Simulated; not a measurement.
`C#C[O][AlH][CH3]` + `[SiH3]S` → `[CH3][AlH][S][SiH3]` + `C#CO`  (ligand exchange at the Al–O bond)

Computed with an electronic-structure code on PBE0-D4/def2-TZVP structures; ΔE is electronic, products minus reactants. CCSD(T)/CBS adds triple-zeta CCSD(T) − MP2 to the extrapolated MP2 energy (def2 sets, frozen cores). This one scheme is used for every species. One conformer a species, not always the lowest.

`C#C[O][AlH][CH3]`:

```xyz
10

C    -1.346    1.652   -1.750
C    -0.373    1.512   -1.059
O     0.672    1.383   -0.329
Al    1.188    0.089    0.699
C     0.058   -1.473    0.838
H    -2.202    1.787   -2.363
H     2.564    0.406    1.394
H    -0.123   -1.907   -0.150
H    -0.923   -1.203    1.242
H     0.487   -2.247    1.479
```

`[SiH3]S`:

Z-matrix (Å, degrees):
```
Si
S 1 2.137
H 1 1.485 2 111.6
H 1 1.485 2 111.6 3 -122.0
H 1 1.482 2 104.8 3 119.0
H 2 1.344 1 94.7 3 60.9
```

`[CH3][AlH][S][SiH3]`:

```xyz
11

C    -0.720    1.035   -1.147
Al   -1.152    0.865    0.743
S    -0.075   -0.547    2.026
Si    1.274   -1.404    0.613
H    -1.416    1.707   -1.655
H     0.290    1.435   -1.284
H    -0.748    0.068   -1.659
H    -2.266    1.703    1.490
H     2.133   -0.370   -0.020
H     2.131   -2.360    1.355
H     0.550   -2.133   -0.461
```

`C#CO`:

Cartesian coordinates in Å:
```
C 0.717 0.291 0.800
C -0.004 0.107 -0.139
O -0.758 -0.030 -1.190
H 1.354 0.450 1.635
H -1.308 -0.818 -1.106
```

```
              species  CCSD(T)/CBS(def2) energy (Eh)
   `C#C[O][AlH][CH3]`                     -434.32296
            `[SiH3]S`                     -689.27336
`[CH3][AlH][S][SiH3]`                     -971.20037
               `C#CO`                     -152.38380
```

(1) Work out ΔE.

Largest T1 diagnostic among the species: 0.013.

Answers

(1) ΔE = (-971.20037) + (-152.38380) − (-434.32296) − (-689.27336) = 0.01215 Eh = +7.6 kcal/mol.

The D4 term adds −1.6 kcal/mol with B3LYP and −0.8 kcal/mol with PBE0; it sums over pairs of atoms, weighted by their polarisabilities, and B3LYP, whose exchange is more repulsive, gets the larger term. In def2-TZVPP, CCSD(T) changes the Hartree–Fock value by −2.8 kcal/mol (the triples alone add −0.6 kcal/mol) and MP2 changes it by −3.1 kcal/mol.

B3LYP here is the variant with VWN-RPA as its local correlation; programs differ in this.

Wall-clock times of runs on species here (5 to 11 atoms): PBE0-D4/def2-TZVPP single point (4 runs), 0.45 to 4.4 s each; PBE0-D4/def2-TZVP relaxation (4 runs), 3.5 to 43 s each; PBE0-D4/def2-TZVP vibrational analysis (3 runs), 10 s to 3.7 min each; CCSD(T)/def2-TZVPP single point (4 runs), 2.7 s to 9.4 min each. They ran on 2 to 4 threads of various Arm Neoverse and Intel Xeon processors (where recorded). Some hosts were shared, so the times are rough. The program was a development build.
